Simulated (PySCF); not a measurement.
B(F)(Cl)2(NH3) (BCl2FH3N), SMILES FB(Cl)Cl.N (of its parts, which are bonded in the computed structure), neutral, multiplicity 1. Atoms are numbered in the order given.

```xyz
8

B      0.2177     0.2330     0.0000
F      1.4152     0.8817     0.0000
Cl    -0.1160    -0.7093     1.5518
Cl    -0.1160    -0.7093    -1.5518
N     -0.9149     1.4258     0.0000
H     -1.8530     1.0174     0.0000
H     -0.8124     2.0090     0.8365
H     -0.8124     2.0090    -0.8365
```

Geometry: B3LYP-D3(BJ)/def2-SVP. The structure was generated by enumeration; whether it is a known compound was not checked.

Level of theory: PySCF with KT2/pcSseg-1.

GIAO shieldings, no solvent; atoms alike by connectivity are averaged. δ = σ(ref) − σ: ¹¹B against BF3 (σ = 89.8 ppm); ¹⁹F against CFCl3 (σ = 127.1 ppm); ³⁵Cl against HCl (σ = 945.4 ppm); ¹⁵N against NH3 (σ = 266.2 ppm); ¹H against TMS (σ = 31.47 ppm), references at their B3LYP-D3(BJ)/def2-TZVP geometries, non-relativistic (without spin–orbit terms, shifts of atoms bonded to Cl or Br come out too high).

| atoms | nucleus | count | δ (ppm) |
|---|---|---|---|
| B1 | ¹¹B | 1 | -5.6 |
| F2 | ¹⁹F | 1 | -158.7 |
| Cl3, Cl4 | ³⁵Cl | 2 | ? |
| N5 | ¹⁵N | 1 | ? |
| H6, H7, H8 | ¹H | 3 | 3.13 |

**Question.** Complete the blanks. (The exact figures need the calculation; the answer reports its results.)

**Answer.** 
- N5, δ (ppm): 80.5
- Cl3, Cl4, δ (ppm): 91.3
